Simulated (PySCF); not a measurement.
A GIAO shielding run with PySCF 2.14 (density fitting, non-relativistic, gas phase) on `CC(C)(C)[N+](=O)[O-]`, C₄H₉NO₂:

```
$ OMP_NUM_THREADS=1 python probes_run.py task.json out

{"job": {"kind": "nmr", "xc": "PBE0", "basis": "aug-cc-pVDZ", "pop": true}, "charge": 0, "multiplicity": 1}
C     -0.806582    -0.900445    -1.160811
C     -0.006146    -0.247145    -0.039761
C      1.136026     0.599307    -0.589581
C      0.477749    -1.261101     0.978664
N     -0.967424     0.732003     0.651968
O     -1.205360     0.571913     1.824517
O     -1.427255     1.612032    -0.038291
H     -0.152626    -1.578544    -1.727833
H     -1.643794    -1.489067    -0.756627
H     -1.206620    -0.139264    -1.843646
H      0.753677     1.366521    -1.275619
H      1.687420     1.094271     0.223885
H      1.837951    -0.047930    -1.135001
H      1.151989    -1.971134     0.477469
H     -0.359446    -1.821376     1.415304
H      1.026234    -0.776541     1.797452
```

Hardware: 1 thread of an Arm Neoverse V1, shared host. The job also computes population analyses, field gradients.

Q: How large is the calculation?

A: 56 electrons, 242 basis functions and 755 auxiliary functions.

Q: How long does it take, and how much memory does it need?

A: 34 s of wall time, with 15 SCF cycles and 5 response iterations; peak memory 1.1 GiB. Times on a shared host scatter by some tens of per cent.

Q: And these other runs on the same molecule and hardware: GIAO shielding at PBE0/cc-pVDZ; GIAO shielding at PBE0/def2-SVP; GIAO shielding at PBE0/def2-TZVP; GIAO shielding at PBE0/pcSseg-0?

A: PBE0/cc-pVDZ: 143 functions, 16 s; PBE0/def2-SVP: 143 functions, 15 s; PBE0/def2-TZVP: 271 functions, 41 s; PBE0/pcSseg-0: 81 functions, 7.9 s.
